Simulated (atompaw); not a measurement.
**Before and after: PAW (atompaw) potential for U (Z = 92)**

```
Element                 : uranium (U)
Generator               : atompaw 4.2.0.5
Type                    : PAW
Functional              : PBE
Relativity              : scalar-relativistic
Frozen core             : [Xe] 4f14
Valence charge          : 24
Reference configuration : 5d10 5f3 6s2 6p6 6d1 7s2 7p0
Partial waves           : 6s (bound): rc 2.30 bohr; 7s (bound): rc 2.20 bohr; 6p (bound): rc 2.10 bohr; 7p (bound, empty): rc 3.00 bohr; 5d (bound): rc 1.60 bohr; 6d (bound): rc 3.00 bohr; 5f (bound): rc 1.70 bohr; 5f channel at 0.5 Ry: rc 3.00 bohr
Local potential         : troulliermartins scheme with l = 4 at 0 Ry, radius 3.00 bohr
Core correction         : smooth core density matched at 1.75 bohr
Augmentation charge     : sinc compensation charge, radius 2.95 bohr; PAW radius 3.00 bohr; waves and projectors: custom polynom vanderbiltortho
```

Change: wave 5f (bound): rc 1.70 bohr becomes 5f (bound): rc 2.36 bohr.

Cutoffs: the cutoffs (Ry, on a coarse ladder) from which the occupation-weighted sum of valence levels, in a spherical-Bessel basis at the reference potential, stays within 10 and 1 mRy of its value at 400 Ry; they do not see the model core or the augmentation charge, which bear on the density cutoff.

What does the change do?

The potential gets neither clearly harder nor softer (70 Ry and 110 Ry → 70 Ry and 110 Ry); the d channel sets the loose cutoff, while the largest relative change is in f, which becomes softer; neither file shows a bound ghost.

```tsv
quantity	base	changed
cutoff, loose	70 Ry	70 Ry
cutoff, tight	110 Ry	110 Ry
loose cutoff by channel (10 mRy a level)	s 8 Ry, p 10 Ry, d 40 Ry, f 40 Ry	s 8 Ry, p 10 Ry, d 40 Ry, f 18 Ry
bound ghosts	none	none
s: phases at 3.01 bohr within 0.05 rad from the reference energy up to (Ry; the scan ends near 5)	3.8	3.8
p: phases at 3.01 bohr within 0.05 rad from the reference energy up to (Ry; the scan ends near 5)	1.2	1.2
d: phases at 3.01 bohr within 0.05 rad from the reference energy up to (Ry; the scan ends near 5)	2.7	2.7
f: phases at 3.01 bohr within 0.05 rad from the reference energy up to (Ry; the scan ends near 5)	1.4	1.5
lowest overlap eigenvalue by channel	s 0.27, p 0.65, d 0.84, f 0.40	s 0.27, p 0.65, d 0.84, f 0.61
```

 The cutoffs see the waves, projectors and local potential, not the compensation charge or the core.

Run times: of two timed runs behind this, the shorter needed 21 s of wall time and the longer 22 s, on one thread (processor not recorded).
